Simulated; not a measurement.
The structure below was handed to an optimiser as a first guess. Al(O)H, start shape: bent 150.

```xyz
3

Al    -0.0534     0.0000    -0.2809
O      1.5994     0.0000     0.1619
H     -1.5461     0.0000     0.1190
```
Charge 0, spin multiplicity 1.

Question: What does the optimisation end at, by frozen-core MP2/def2-TZVP, restricted?

Answer: After 6 energy evaluations the energy has fallen by 7.49 kcal/mol and the intended bonds are there, in a shape that is linear. The end point (C∞v): minimum.

Final distances Al1–O2 1.618 Å, Al1–H3 1.562 Å; angles at Al1 180°.

Bonds are judged by distance (1.2 times the sum of covalent radii, 1.32 for bridging hydrogen, 1.5 where pieces are held stiffly; atoms across a flat four-ring of two O, N, S or halogen bridges, and doubly bridged s-block atoms, are not joined).
